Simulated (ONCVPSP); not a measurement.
**Logarithmic derivatives: H, ONCV**

hydrogen (H), optimised norm-conserving Vanderbilt (ONCV), made with ONCVPSP 4.0.1 (LDA (Perdew-Wang 92), scalar-relativistic). Core none, reference 1s1. Waves: 1s: rc 1.45 bohr, ncon 4, nbas 8, qcut 10.4 1/bohr, 1 projector; p scattering state at 0.43 Ha: rc 1.25 bohr, ncon 5, nbas 9, qcut 7.7 1/bohr, 2 projectors, debl 0.4 Ha. Local part: polynomial inside 0.80 bohr (lpopt 4, dvloc0 4 Ha). Core correction: none.

The phase is arctan(r·R′/R) of the radial function R(r), unwrapped; energies in Ha, scanned from -2 to 5 Ha. A pole is an energy at which the radial function vanishes at the test radius. The pseudo phase is shifted by a multiple of π to meet the all-electron one at the reference energy, and phase errors are pseudo minus all-electron; the curves can meet again beyond the range given. Levels narrower than the energy grid can be missing from the lists of poles.

**Question.** For each channel, where are the poles, and over which energies does the pseudopotential scatter like the atom?

**Answer.**

| channel | radius (bohr) | reference energy (Ha) | poles, all-electron | poles, pseudo | unbroken range about the reference energy with phases within 0.05 rad | phase error 1 Ha above the reference energy (rad) |
| --- | --- | --- | --- | --- | --- | --- |
| s | 1.47 | -0.23 | 0.80 | 0.81 | below 2.3 | +0.002 |
| p | 1.27 | 0.43 | none | none | the whole range | +0.000 |

Phases in the p channel:

| E (Ha) | all-electron | pseudo |
| --- | --- | --- |
| -1.98 | 1.054 | 1.054 |
| -1.80 | 1.029 | 1.029 |
| -1.62 | 1.002 | 1.002 |
| -1.44 | 0.970 | 0.970 |
| -1.26 | 0.935 | 0.935 |
| -1.08 | 0.894 | 0.894 |
| -0.90 | 0.848 | 0.848 |
| -0.72 | 0.794 | 0.794 |
| -0.54 | 0.731 | 0.731 |
| -0.36 | 0.656 | 0.656 |
| -0.18 | 0.570 | 0.570 |
| 0.00 | 0.467 | 0.467 |
| 0.18 | 0.348 | 0.348 |
| 0.36 | 0.211 | 0.211 |
| 0.54 | 0.058 | 0.058 |
| 0.72 | -0.105 | -0.105 |
| 0.90 | -0.272 | -0.272 |
| 1.08 | -0.433 | -0.433 |
| 1.26 | -0.582 | -0.582 |
| 1.44 | -0.714 | -0.714 |
| 1.62 | -0.829 | -0.829 |
| 1.80 | -0.927 | -0.927 |
| 1.98 | -1.011 | -1.011 |
| 2.16 | -1.082 | -1.082 |
| 2.34 | -1.144 | -1.144 |
| 2.52 | -1.197 | -1.197 |
| 2.70 | -1.243 | -1.243 |
| 2.88 | -1.283 | -1.283 |
| 3.06 | -1.319 | -1.319 |
| 3.24 | -1.351 | -1.351 |
| 3.42 | -1.381 | -1.381 |
| 3.60 | -1.407 | -1.407 |
| 3.78 | -1.431 | -1.431 |
| 3.96 | -1.453 | -1.453 |
| 4.14 | -1.474 | -1.474 |
| 4.32 | -1.494 | -1.494 |
| 4.50 | -1.512 | -1.512 |
| 4.68 | -1.530 | -1.530 |
| 4.86 | -1.547 | -1.547 |

The ONCVPSP run behind this took 1.7 s of wall time on one thread (processor not recorded).
